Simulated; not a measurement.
Species: Hs XXVII. Configuration: [Hg] 5f(5/2: 2, 7/2: 0) (not the ground configuration). Calculated with a radial shooting solver on a logarithmic mesh with Libxc functionals: Dirac Kohn-Sham, relativistic LDA (MacDonald-Vosko exchange, VWN5 correlation), spin-unpolarised, spherical densities, finite nucleus; Fermi nuclear charge, rms radius 5.97 fm (estimated from 0.836 A^(1/3) + 0.57 fm).

Unscreened Slater integrals over Kohn-Sham orbitals (hartree). Large and small components are both included. Empty in this configuration: 5f7/2.

| integral | value |
|---|---|
| F0(5f5/2,5f5/2) | 1.3981 |
| F2(5f5/2,5f5/2) | 0.72617 |
| F4(5f5/2,5f5/2) | 0.49441 |
| F0(5f5/2,6s1/2) | 1.1643 |
| G3(5f5/2,6s1/2) | 0.25381 |
| F0(5f5/2,5d5/2) | 1.4427 |
| F2(5f5/2,5d5/2) | 0.75048 |
| F4(5f5/2,5d5/2) | 0.51237 |
| G1(5f5/2,5d5/2) | 0.92756 |
| G3(5f5/2,5d5/2) | 0.59650 |
| G5(5f5/2,5d5/2) | 0.43581 |
| F0(5f5/2,5d3/2) | 1.4638 |
| F2(5f5/2,5d3/2) | 0.75702 |
| G1(5f5/2,5d3/2) | 0.93999 |
| G3(5f5/2,5d3/2) | 0.60114 |
| F0(5f5/2,5f7/2) | 1.3887 |
| F2(5f5/2,5f7/2) | 0.72165 |
| F4(5f5/2,5f7/2) | 0.49138 |
| G2(5f5/2,5f7/2) | 0.71915 |
| G4(5f5/2,5f7/2) | 0.48993 |
| G6(5f5/2,5f7/2) | 0.36911 |
| F0(6s1/2,6s1/2) | 1.0453 |
| F0(6s1/2,5d5/2) | 1.1871 |
| G2(6s1/2,5d5/2) | 0.22175 |
| F0(6s1/2,5d3/2) | 1.1970 |
| G2(6s1/2,5d3/2) | 0.19767 |
| F0(6s1/2,5f7/2) | 1.1598 |
| G3(6s1/2,5f7/2) | 0.26218 |
| F0(5d5/2,5d5/2) | 1.4948 |
| F2(5d5/2,5d5/2) | 0.79034 |
| F4(5d5/2,5d5/2) | 0.54608 |
| F0(5d5/2,5d3/2) | 1.5187 |
| F2(5d5/2,5d3/2) | 0.80071 |
| G2(5d5/2,5d3/2) | 0.79563 |
| G4(5d5/2,5d3/2) | 0.54999 |
| F0(5d5/2,5f7/2) | 1.4323 |
| F2(5d5/2,5f7/2) | 0.74440 |
| F4(5d5/2,5f7/2) | 0.50797 |
| G1(5d5/2,5f7/2) | 0.92278 |
| G3(5d5/2,5f7/2) | 0.59248 |
| G5(5d5/2,5f7/2) | 0.43272 |
| F0(5d3/2,5d3/2) | 1.5442 |
| F2(5d3/2,5d3/2) | 0.81460 |
| F0(5d3/2,5f7/2) | 1.4528 |
| F2(5d3/2,5f7/2) | 0.74974 |
| G3(5d3/2,5f7/2) | 0.59259 |
| G5(5d3/2,5f7/2) | 0.43218 |
| F0(5f7/2,5f7/2) | 1.3796 |
| F2(5f7/2,5f7/2) | 0.71762 |
| F4(5f7/2,5f7/2) | 0.48883 |
| F6(5f7/2,5f7/2) | 0.36832 |

The calculation behind this took 0.18 s on one thread (processor not recorded).
